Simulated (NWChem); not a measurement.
```json
[
 {"": "A", "SMILES": "O[SiH](O)P", "formula": "SiPH5O2", "geometry optimised at": "B3LYP/6-31G* (spherical d)"},
 {"": "B", "SMILES": "C[S][AlH][CH3]", "formula": "C2H7AlS", "geometry optimised at": "B3LYP/6-31G* (spherical d)"},
 {"": "C", "SMILES": "[OH][InH2]", "formula": "InH3O", "geometry optimised at": "PBE0/def2-SVP"},
 {"": "D", "SMILES": "[CH3][In]([F])[CH3]", "formula": "C2H6FIn", "geometry optimised at": "PBE-D3(BJ)/def2-SVP"}
]
```

Question: Rank by dipole moment, lowest first, as NWChem gives it at Hartree-Fock/def2-SVP; def2 core potentials past Kr. Flexible species stand in one conformer each, which need not be the lowest.

Answer: B (1.23 D), C (2.30 D), A (3.33 D), D (4.03 D)
